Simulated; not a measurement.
Reactions of CH9N3Si, SMILES `NC(N)(N)[SiH3]`.

Program: an electronic-structure code. Geometries: PBE0-D4/def2-TZVP. ΔE: electronic, gas phase. CCSD(T)/CBS is the MP2 limit (def2-TZVPP, def2-QZVPP) plus CCSD(T) − MP2 in def2-TZVPP, frozen cores. This one scheme is used for every species. DFT in def2-TZVPP. Each species was taken in one conformer, which may not be the lowest.

| reaction | r2SCAN-D4 (kcal/mol) | B2PLYP (kcal/mol) |
| --- | --- | --- |
| `NC(N)(N)[SiH3]` + `NN[SiH3]` → `NN([SiH3])[SiH3]` + `NC(N)N` | -19.7 | -21.5 |
| `NC(N)(N)[SiH3]` + `BC[SiH2]S` → `BC[SiH2]S[SiH3]` + `NC(N)N` | -22.9 | -21.9 |
| `NC(N)(N)[SiH3]` + `CSCS` → `CSCS[SiH3]` + `NC(N)N` | -21.8 | -21.6 |
| `NC(N)(N)[SiH3]` + `BC=O` → `O=CB[SiH3]` + `NC(N)N` | -6.6 | -6.2 |
| `NC(N)(N)[SiH3]` + `NC(O)=S` → `OC(=S)N[SiH3]` + `NC(N)N` | -19.5 | -21.4 |
| `NC(N)(N)[SiH3]` + `[CH3][AlH][SH]` → `[CH3][AlH][S][SiH3]` + `NC(N)N` | -22.2 | -22.5 |

(1) Give the CCSD(T)/CBS values in the same order. (Estimate.)

Largest T1 diagnostic: 0.021, for `BC=O`.

Results:

(1) Computed: -21.0, -22.9, -21.9, -5.4, -21.2, -22.5 kcal/mol.

Wall-clock times of runs on species here (6 to 14 atoms): PBE0-D4/def2-TZVPP single point (14 runs), 1.1 to 6 s each; PBE0-D4/def2-TZVP vibrational analysis (10 runs), 29 s to 3.7 min each. They ran on 2 to 4 threads of various AMD EPYC, Arm Neoverse and Intel Xeon processors (where recorded). Some hosts were shared, and the program was a development build.
